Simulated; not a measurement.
F3Fe (SMILES [F][Fe]([F])[F]), sextet (typed; the unrestricted solution is spin-contaminated), at a GFN2-xTB geometry (such geometries of metal compounds can be far from the true shape). Base run: HF/STO-3G.

Input for the program:
Input:
```yaml
crystal:
  periodic: [false, false, false]
  atoms:
    - {symbol: Fe, position_ang: [0.08472023, -0.13889331, -0.36181054]}
    - {symbol: F, position_ang: [-1.48361108, -0.75442295, 0.36107140]}
    - {symbol: F, position_ang: [-0.08592716, 1.68288156, -0.24729449]}
    - {symbol: F, position_ang: [1.32479091, -0.52721126, 0.93145355]}
basis:
  gaussian:
    orbitals: STO-3G
hamiltonian:
  xc: hf
magnetization: {spin_polarized: true, initial_magnetization: 5}
```

Variants of this job, named by their change:

```tsv
change	ΔE vs base (eV)	<S^2>
base	0.00	9.074
charge = 2; multiplicity = 6	19.30	10.535
reference = restricted open-shell	0.14	8.750
charge = 1; multiplicity = 3; reference = restricted open-shell	15.22	2.000
charge = -1; multiplicity = 1	13.23	0.000
charge = 2; multiplicity = 6; reference = restricted open-shell	25.76	8.750
charge = 0; multiplicity = 10; reference = restricted open-shell	7.28	24.750
charge = 1; multiplicity = 3	7.35	5.023
charge = 1; multiplicity = 1	…	0.000
charge = 0; multiplicity = 8	…	…
charge = 0; multiplicity = 4	1.24	5.785
charge = 0; multiplicity = 10	…	…
charge = 0; multiplicity = 4; reference = restricted open-shell	…	3.750
```

Task: Complete the blanks.

Result: 
- charge = 1; multiplicity = 1, ΔE vs base (eV): 19.45
- charge = 0; multiplicity = 8, ΔE vs base (eV): 1.13
- charge = 0; multiplicity = 8, <S^2>: 15.759
- charge = 0; multiplicity = 10, ΔE vs base (eV): 7.22
- charge = 0; multiplicity = 10, <S^2>: 24.762
- charge = 0; multiplicity = 4; reference = restricted open-shell, ΔE vs base (eV): 5.59

All states are at the same geometry, so the differences are vertical. Another spin state of an ion may lie lower. Anions depend strongly on diffuse functions, and one that lies above the neutral species isn't bound at this level. A row whose <S^2> is well above S(S+1) is a mixture of spin states.
